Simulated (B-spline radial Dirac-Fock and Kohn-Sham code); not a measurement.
**Subshell cross sections of Am, photon energy 600 eV**

System: atomic americium, configuration [Rn] 5f7 7s2.

Model: Dirac-Hartree-Slater photoionisation with all multipoles and Dirac-Fock thresholds. Program: a radial finite-basis atomic code. The asymmetry parameter β is from the dipole term alone. Kinetic energies are from the vacuum level. Open shells are spread statistically over j, without multiplet splitting.

The last column is dσ/dΩ = σ/(4π) · [1 − (β/2) P₂(cos θ)] at θ = 0° from the beam of unpolarised light.

```tsv
subshell	electrons	binding (eV)	kinetic (eV)	σ (kb)	β	dσ/dΩ (kb/sr)
4f5/2	6	465.8	134.2	1460	0.59	82.1
4f7/2	8	452.8	147.2	2130	0.48	129
5s	2	376.0	224.0	32.6	0.96	1.35
5p1/2	2	303.1	296.9	23.5	-0.03	1.90
5p3/2	4	236.0	364.0	117	0.34	7.70
5d3/2	4	126.7	473.3	87.1	-0.10	7.26
5d5/2	6	116.6	483.4	146	0.42	9.19
5f5/2	3	5.48	594.5	74.3	0.58	4.21
5f7/2	4	4.30	595.7	96.3	0.63	5.24
6s	2	58.20	541.8	8.78	1.28	0.252
6p1/2	2	35.03	565.0	5.10	0.36	0.334
6p3/2	4	24.10	575.9	19.8	0.68	1.04
7s	2	5.00	595.0	0.916	1.32	0.0250
```

Branching ratios of the spin-orbit partners (statistical value in brackets): 4f 1.46 (1.33), 5p 4.96 (2.00), 5d 1.68 (1.50), 5f 1.30 (1.33), 6p 3.89 (2.00).

Values without a named source are computed, but for edge energies of neutral atoms, which are taken from tables.
